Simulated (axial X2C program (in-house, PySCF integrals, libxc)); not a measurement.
Results of a calculation; reference values are marked as such.
# BrDsBr: input and output of an open-shell CI run

Program: an axial X2C code built on PySCF integrals.

Input and command:
```json
{"zs": [35, 110, 35], "q": 0, "bas": ["dyall-v3z", "dyall-v3z", "dyall-v3z"], "r0": 2.42, "metal": 1, "shells": [[2, [0, 1, 2], 8], [0, [0], 0]], "fix": 0, "emax": 3.2, "nroots": 4}
```
```bash
python soci_b.py task.json out
```

Keys: zs atomic numbers; q charge; bas basis sets; r0 starting distance in Å; metal index of the metal atom; shells open shells as [l, |m| values, electrons]; fix electron count of the first shell held; emax energy window in eV; nroots roots for each Ω.

Output at Br–Ds–Br held linear, both bonds 2.423 Å:

```
average of configuration d8 s0
basis functions 347  fitting functions 1911
iter      average energy  largest gradient
   1     -50162.973350932   5.76e+00
   2     -50163.010839004   1.95e-03
   3     -50163.010888295   5.74e-03
   4     -50163.010888970   2.56e-04
   5     -50163.010889685   5.61e-04
   6     -50163.010889712   3.40e-05
   7     -50163.010889722   4.08e-05
   8     -50163.010889723   5.10e-06
converged
CI levels
2*Omega        energy/Eh    cm-1   g(par)  dipole/D  leading shell counts
    8    -50163.11175960        0   9.876   -0.000  {'8 0': 0.999}
    0    -50163.10454256     1584   0.000   -0.000  {'8 0': 0.999}
    2    -50163.09685220     3272   2.509   -0.000  {'8 0': 0.998}
    2    -50163.08655369     5532   2.658   -0.000  {'8 0': 0.997}
    4    -50163.08246488     6429   5.187   -0.000  {'8 0': 0.998}
    6    -50163.07957149     7064   6.748   -0.000  {'8 0': 0.999}
    0    -50163.07120688     8900   0.000   -0.000  {'8 0': 0.997}
    4    -50163.05331205    12828   4.348   -0.000  {'8 0': 0.997}
    6    -50163.03054545    17824   7.110   -0.000  {'8 0': 0.998}
    0    -50163.02890634    18184   0.000   -0.000  {'8 0': 0.998}
    2    -50163.02133592    19846   2.282   -0.000  {'8 0': 0.998}
    0    -50163.01313167    21646   0.000   -0.000  {'8 0': 0.997}
    4    -50163.01291823    21693   4.368   -0.000  {'8 0': 0.998}
    0    -50163.01092438    22131   0.000   -0.000  {'8 0': 0.996}
    4    -50163.00750866    22880   4.442   -0.000  {'8 0': 0.997}
    2    -50162.99556748    25501   3.442   -0.000  {'8 0': 0.995}
```

Dipoles in the output refer to the first atom as origin.

Dynamic correlation is missing, so gaps between terms are too wide and other configurations may lie lower; the lowest level listed is that of this model, not necessarily the ground state. For d shells the ligand-field splittings (σ, π, δ) and their order can be off by a thousand cm⁻¹ or more. At most 4 roots were kept for each Ω > 0 (twice that for Ω = 0) within 3.2 eV of the lowest, so higher up levels can be missing between those listed; levels with Ω > 0 are doubly degenerate and listed once, Ω = 0 levels singly. Some active spinors are only partly of the character that their shell is named for, so the shell names and counts are nominal. States that fill the shells left empty in the average are placed too high. The molecule was held linear; bending was not examined.

Timing: the calculation behind this (3 atoms in its input) took 13 s of wall time on one thread of Arm Neoverse N1. The host was shared with other jobs, which can slow a run.
